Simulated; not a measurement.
Input:

Input:
```yaml
crystal:
  periodic: [false, false, false]
  atoms:
    - {symbol: O, position_ang: [-0.05243509, 0.00677906, -1.03625493]}
    - {symbol: S, position_ang: [-0.02593212, -0.01703994, 0.60328941]}
    - {symbol: H, position_ang: [0.83439461, 0.21840646, -1.36259117]}
basis:
  gaussian:
    orbitals: def2-TZVP
hamiltonian:
  xc: {name: PBE0}
magnetization: {spin_polarized: true, initial_magnetization: 1}
relax: {f_tol: 0.003, max_steps: 100}
```

Task: Predict the final energy.

Result: -473.78596 Eh (PBE0/def2-TZVP). The basis has 74 functions.

It need not be the lowest isomer of its formula.
